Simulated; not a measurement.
`B[SiH](C)S` + CH₃NH₂ → `CN[SiH](C)S` + BH₃ at 298.15 K and 1 bar (cleavage of the Si–B bond).

Program: an electronic-structure code. Geometries: PBE0-D4/def2-TZVP. ΔE: electronic, gas phase. CBS: MP2 limit from def2 TZ/QZ plus the TZ coupled-cluster correction, frozen cores. This one scheme is used for every species. Each species was taken in one conformer, which may not be the lowest.

| species | CCSD(T)/CBS energy (Eh) | H − E (kJ/mol) | S (J/(mol·K)) |
| --- | --- | --- | --- |
| `B[SiH](C)S` | -753.91453 | 219.7 | 354.6 |
| CH₃NH₂ | -95.75281 | 180.0 | 240.4 |
| `CN[SiH](C)S` | -823.14471 | 314.8 | 380.1 |
| BH₃ | -26.55200 | 78.7 | 188.3 |

H − E and S are ideal-gas, rigid-rotor, harmonic terms from PBE0-D4/def2-TZVP, for one conformer and one mirror image of each species. 1 Eh = 2625.50 kJ/mol, R = 8.31446 J/(mol·K).

**Question.** By hand: ΔE, ΔH, ΔS and ΔG.

**Answer.** ΔE = (-823.14471) + (-26.55200) − (-753.91453) − (-95.75281) = -0.02937 Eh = -77.1 kJ/mol. Δ(H − E) = 314.8 + 78.7 − 219.7 − 180.0 = -6.2, so ΔH = -83.3 kJ/mol. ΔS = 380.1 + 188.3 − 354.6 − 240.4 = -26.6 J/(mol·K). ΔG = -83.3 − 298.15 × (-26.6)/1000 = -75.4 kJ/mol.

**Question.** By hand: the equilibrium constant, and the temperature at which ΔG would vanish if ΔH and ΔS stayed fixed.

**Answer.** log₁₀ K = −ΔG/(RT ln 10) = 13.2. ΔG = 0 at ΔH/ΔS = 3132 K, far beyond where these terms or the molecules hold.

ΔH outweighs TΔS. A doubt of 5 kJ/mol in ΔE shifts log₁₀ K by 0.9 here. Other conformers and mirror images would add mixing entropy, several J/(mol·K) or more a flexible species. These are equilibria of isolated gas molecules and say nothing of rates. Largest T1 diagnostic: 0.011 (customary marks: 0.02 for closed shells, 0.045 for open ones).

Wall-clock times of runs on species here (4 to 14 atoms): PBE0-D4/def2-TZVP relaxation (4 runs), 2 s to 1.8 min each; PBE0-D4/def2-TZVP vibrational analysis (4 runs), 3.5 s to 5.8 min each. They ran on 2 to 4 threads of Arm Neoverse N1 or Arm Neoverse V1 (where recorded). Some hosts were shared with other jobs. The program was a development build.
